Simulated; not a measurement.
`[CH3][In]([F])[Cl]` → F• + `[CH3][In][Cl]`• at 700 K and 1 bar (homolysis of the F–In bond).

Isolated molecules relaxed with PBE0-D4/def2-TZVP; ΔE leaves out vibrations. CCSD(T)/CBS adds triple-zeta CCSD(T) − MP2 to the extrapolated MP2 energy (def2 sets, frozen cores). This one scheme is used for every species, atoms too. Open shells (•) are unrestricted, without spin–orbit coupling. Spin–orbit coupling would lower the free atoms: a little for F. def2 core potentials past Kr. For In outer-core shells are correlated without core-valence functions, so the limit isn't a true one: a few kJ/mol of doubt a bond, and 10 to 20 or more in all where bonds break to atoms.

```tsv
species	CCSD(T)/CBS energy (Eh)	H − E (kJ/mol)	S (J/(mol·K))
`[CH3][In]([F])[Cl]`	-789.33016	163.8	455.6
F•	-99.66871	14.6	178.2
`[CH3][In][Cl]`•	-689.47601	144.2	409.7
```

H − E and S are ideal-gas, rigid-rotor, harmonic terms from PBE0-D4/def2-TZVP, for one conformer and one mirror image of each species, with the whole ground term of open shells counted as degenerate. 1 Eh = 2625.50 kJ/mol, R = 8.31446 J/(mol·K).

Question: By hand: ΔE, ΔH, ΔS and ΔG.

Answer: ΔE = (-99.66871) + (-689.47601) − (-789.33016) = 0.18544 Eh = 486.9 kJ/mol. Δ(H − E) = 14.6 + 144.2 − 163.8 = -5.0, so ΔH = 481.9 kJ/mol. ΔS = 178.2 + 409.7 − 455.6 = 132.3 J/(mol·K). ΔG = 481.9 − 700 × (132.3)/1000 = 389.3 kJ/mol.

Question: By hand: the equilibrium constant, and the temperature at which ΔG would vanish if ΔH and ΔS stayed fixed.

Answer: log₁₀ K = −ΔG/(RT ln 10) = -29.0. ΔG = 0 at ΔH/ΔS = 3642 K, far beyond where these terms or the molecules hold.

The number of gas molecules changes by +1, which sets the sign of ΔS. A doubt of 5 kJ/mol in ΔE shifts log₁₀ K by 0.4 here. Other conformers and mirror images would add mixing entropy, several J/(mol·K) or more a flexible species. Modes under 60 cm⁻¹, often nearly free rotors, make the harmonic entropy too high. These are equilibria of isolated gas molecules and say nothing of rates. Largest T1 diagnostic: 0.016 (customary marks: 0.02 for closed shells, 0.045 for open ones).

Wall times of runs on species here (6 to 7 atoms): PBE0-D4/def2-TZVP relaxation (2 runs), 21 to 90 s each; PBE0-D4/def2-TZVP vibrational analysis (2 runs), 81 s to 1.7 min each. They ran on 2 to 4 threads (processor not recorded). The program was a development build.
